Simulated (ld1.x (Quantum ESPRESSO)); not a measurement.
# Configuration tests for berkelium (TM)

- Element: berkelium (Bk)
- Generator: ld1.x (Quantum ESPRESSO) 7.5
- Type: norm-conserving Troullier–Martins (Kleinman–Bylander form)
- Functional: BLYP
- Relativity: scalar-relativistic
- Frozen core: [Xe] 4f14 5d10
- Valence charge: 19
- Reference configuration: 5f9 6s2 6p6 6d0 7s1 7p0 (charge +1)
- Partial waves: 6p (bound): rc 2.40 bohr; 6d (bound, empty): rc 3.65 bohr; 5f (bound): rc 1.28 bohr; 6s (bound): rc 1.85 bohr
- Local potential: the s channel
- Core correction: Bessel-smoothed model core inside 0.95 bohr

Occupied shells without a wave of their own: 7s. They enter only through the test configuration that unscreens the potential, and ld1.x also counts them in the model core charge.

Energies are relative to the spin-unpolarised reference configuration 5f9 6s2 6p6 6d0 7s1 7p0; without spin polarisation the order of configurations can differ from experiment.

ld1.x takes every shell without a wave as core, so the model core holds the 7s electrons as well and exchange and correlation see them twice. This cancels in the reference configuration, but the file is broken for other ones, and its errors say nothing about a proper core correction.

```csv
valence configuration,charge,ΔE all-electron (eV),error AE − PS (meV)
5f9 6s2 6p6 6d0 7s2 7p0,0,-6.511,+455
5f9 6s2 6p6 6d0 7s0 7p0,+2,12.311,-954
5f8 6s2 6p6 6d0 7s0 7p0,+3,36.726,-1427
5f8 6s2 6p6 6d0 7s2 7p0,+1,2.566,+1067
5f9 6s1 6p6 6d0 7s2 7p0,+1,53.206,+882
5f9 6s2 6p5 6d0 7s2 7p0,+1,21.847,+798
5f9 6s2 6p6 6d0 7s0 7p2,0,0.369,-677
```

Levels in the configuration 5f9 6s2 6p5 6d0 7s2 7p0:

```tsv
level	all-electron (eV)	pseudo (eV)
5f	-13.756	-13.200
6s	-64.801	-64.279
6p	-33.556	-33.137
7s	-10.567	-11.176
```

The potential misses its own reference levels by up to 0.7 eV.

The calculation behind this needed 2.8 s of wall time on one thread (processor not recorded).
